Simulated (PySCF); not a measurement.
I3Sn (SMILES [I][Sn]([I])[I]), doublet, geometry from GFN2-xTB (such geometries of metal compounds can be far from the true shape) (the spin is typed, not shown lowest) (core potentials on I, Sn). Base run: PySCF with DF-TPSS/def2-SV(P).

Here is a job for PySCF.
```python
from pyscf import gto, scf, dft

mol = gto.M(
    atom='''
Sn    0.196530    0.571490    0.381762
I     2.431866   -0.564879   -0.827202
I    -0.997166   -1.308867    2.051792
I    -1.620106    1.334605   -1.584742
''',
    basis='def2-sv(p)',
    ecp={'I': 'def2-sv(p)', 'Sn': 'def2-sv(p)'},
    charge=0,
    spin=1,
    verbose=4,
)

mf = dft.UKS(mol)
mf.xc = 'tpss'
mf = mf.density_fit(auxbasis='def2-universal-jkfit')
mf.kernel()
```

Each row names what was changed in the base input (with any setting that the change needs).

```json
[
 {"change": "base", "ΔE vs base (eV)": "0.00", "<S^2>": "0.753", "SCF cycles": "15", "outcome": "converged"},
 {"change": "charge = -1; multiplicity = 1", "ΔE vs base (eV)": "-3.42", "<S^2>": "0.000", "SCF cycles": "11", "outcome": "converged"},
 {"change": "charge = 2; multiplicity = 2", "ΔE vs base (eV)": "22.08", "<S^2>": "0.753", "SCF cycles": "23", "outcome": "converged"},
 {"change": "reference = restricted open-shell", "ΔE vs base (eV)": "0.01", "<S^2>": "0.750", "SCF cycles": "15", "outcome": "converged"},
 {"change": "charge = 1; multiplicity = 3", "ΔE vs base (eV)": "-", "<S^2>": "-", "SCF cycles": "20", "outcome": "not converged"},
 {"change": "charge = 0; multiplicity = 6", "ΔE vs base (eV)": "8.51", "<S^2>": "8.754", "SCF cycles": "41", "outcome": "converged"},
 {"change": "charge = 0; multiplicity = 4", "ΔE vs base (eV)": "-", "<S^2>": "-", "SCF cycles": "50", "outcome": "not converged"},
 {"change": "charge = 1; multiplicity = 1", "ΔE vs base (eV)": "8.51", "<S^2>": "0.000", "SCF cycles": "16", "outcome": "converged"}
]
```

Open shells are given as the SCF converged; they aren't shown to be the lowest states, and a large step between rows can be another state.

All states are at the same geometry, so the differences are vertical. Another spin state of an ion may lie lower. Anions depend strongly on diffuse functions, and one that lies above the neutral species isn't bound at this level. A row whose <S^2> is well above S(S+1) is a mixture of spin states.
